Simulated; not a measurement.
Input (B3LYP-D3(BJ)/def2-TZVP):

Input:
```yaml
crystal:
  periodic: [false, false, false]
  atoms:
    - {symbol: Ti, position_ang: [-0.18675167, -0.62971605, -0.35704935]}
    - {symbol: O, position_ang: [1.02964380, 0.48160680, -0.58339994]}
    - {symbol: O, position_ang: [-0.82273698, 0.12937425, 0.97905367]}
basis:
  gaussian:
    orbitals: def2-TZVP
hamiltonian:
  xc: b3lyp
  dispersion: d3bj
total_charge: 1
magnetization: {spin_polarized: true, initial_magnetization: 1}
relax: {f_tol: 0.002, max_steps: 150}
```

Output:

```
Functional definition: B3LYP
integrals: 0.03 GiB planned
765 factors; their error is unknown
mean field: 0.42 GiB planned
mean field evaluation 1: about -27172.1269 eV, gradient 9.2e1 eV
mean field evaluation 2: about -26556.4409 eV, gradient 3.9e2 eV
mean field evaluation 4: about -27194.0211 eV, gradient 5.5e1 eV
mean field evaluation 8: about -27202.5808 eV, gradient 1.3e-1 eV
mean field evaluation 16: about -27202.6887 eV, gradient 2.1e-3 eV
mean field -27202.68874231 eV, -999.6803726351 hartree, gradient 6.0e-5 eV, S^2 0.817034; 0 other end points of the search recorded, 0 dependent functions left out
the calculation of the forces begins
reference -27202.68893475 eV, -999.6803797073 hartree; 19, 18 occupied and 88, 89 virtual orbitals, 765 factors
relax step   1: F+E_penalty+E_count = -27202.76151831 eV  Δ(F+E_penalty+E_count) = +0.000e0 eV  max|allowed force component| = 6.721e-1 eV/Å  Δτ_max = 0.0000 Å  (44 SCF iters, accepted)
these checks for a lower state are left out or cut short: starts, cluster_reference, orbital_swaps, neighbouring_geometries, increment
integrals: 0.03 GiB planned
765 factors; their error is unknown
mean field: 0.42 GiB planned
mean field -27202.69555642 eV, -999.6806230493 hartree, gradient 1.4e-5 eV, S^2 0.813551; 0 other end points of the search recorded, 0 dependent functions left out
the calculation of the forces begins
reference -27202.69574776 eV, -999.6806300808 hartree; 19, 18 occupied and 88, 89 virtual orbitals, 765 factors
relax step   2: F+E_penalty+E_count = -27202.76836987 eV  Δ(F+E_penalty+E_count) = -6.852e-3 eV  max|allowed force component| = 2.700e-1 eV/Å  Δτ_max = 0.0052 Å  (47 SCF iters, accepted)
these checks for a lower state are left out or cut short: starts, cluster_reference, orbital_swaps, neighbouring_geometries, increment
integrals: 0.03 GiB planned
765 factors; their error is unknown
mean field: 0.42 GiB planned
mean field evaluation 32: about -27202.5887 eV, gradient 1.2e-3 eV
mean field -27202.69680528 eV, -999.6806689438 hartree, gradient 1.0e-5 eV, S^2 0.811377; 0 other end points of the search recorded, 0 dependent functions left out
the calculation of the forces begins
reference -27202.69699590 eV, -999.6806759490 hartree; 19, 18 occupied and 88, 89 virtual orbitals, 765 factors
relax step   3: F+E_penalty+E_count = -27202.76964302 eV  Δ(F+E_penalty+E_count) = -1.273e-3 eV  max|allowed force component| = 4.920e-3 eV/Å  Δτ_max = 0.0034 Å  (47 SCF iters, accepted)
these checks for a lower state are left out or cut short: starts, cluster_reference, orbital_swaps, neighbouring_geometries, increment
integrals: 0.03 GiB planned
765 factors; their error is unknown
mean field: 0.42 GiB planned
mean field -27202.69680726 eV, -999.6806690165 hartree, gradient 3.0e-5 eV, S^2 0.811445; 0 other end points of the search recorded, 0 dependent functions left out
the calculation of the forces begins
reference -27202.69699790 eV, -999.6806760225 hartree; 19, 18 occupied and 88, 89 virtual orbitals, 765 factors
relax step   4: F+E_penalty+E_count = -27202.76964366 eV  Δ(F+E_penalty+E_count) = -6.391e-7 eV  max|allowed force component| = 3.179e-3 eV/Å  Δτ_max = 0.0002 Å  (34 SCF iters, accepted)
these checks for a lower state are left out or cut short: starts, cluster_reference, orbital_swaps, neighbouring_geometries, increment
integrals: 0.03 GiB planned
765 factors; their error is unknown
mean field: 0.42 GiB planned
mean field -27202.69680798 eV, -999.6806690430 hartree, gradient 3.2e-5 eV, S^2 0.811428; 0 other end points of the search recorded, 0 dependent functions left out
the calculation of the forces begins
reference -27202.69699861 eV, -999.6806760488 hartree; 19, 18 occupied and 88, 89 virtual orbitals, 765 factors
relax step   5: F+E_penalty+E_count = -27202.76964388 eV  Δ(F+E_penalty+E_count) = -2.133e-7 eV  max|allowed force component| = 1.537e-5 eV/Å  Δτ_max = 0.0001 Å  (34 SCF iters, accepted)
integrals: 0.03 GiB planned
765 factors; their error is unknown
mean field: 0.42 GiB planned
mean field evaluation 64: about -27202.6968 eV, gradient 4.7e-3 eV
mean field -27202.69680798 eV, -999.6806690430 hartree, gradient 3.2e-5 eV, S^2 0.811428; 2 other end points of the search recorded, 0 dependent functions left out
the calculation of the forces begins
reference -27202.69699861 eV, -999.6806760488 hartree; 19, 18 occupied and 88, 89 virtual orbitals, 765 factors
Total energy: -27202.76983451 eV, -999.6833527186 hartree
Atom 0 at    -0.184672    -0.623013    -0.353072 Å, force    -0.000000    -0.000000    -0.000000 eV/Å
Atom 1 at     1.023024     0.477194    -0.580682 Å, force     0.000015     0.000003    -0.000013 eV/Å
Atom 2 at    -0.818197     0.127084     0.972358 Å, force    -0.000015    -0.000003     0.000013 eV/Å
Dipole moment:    -0.333577    -1.074987    -0.637814 e Å
```

The spin state was set by rule; other spins were not relaxed.
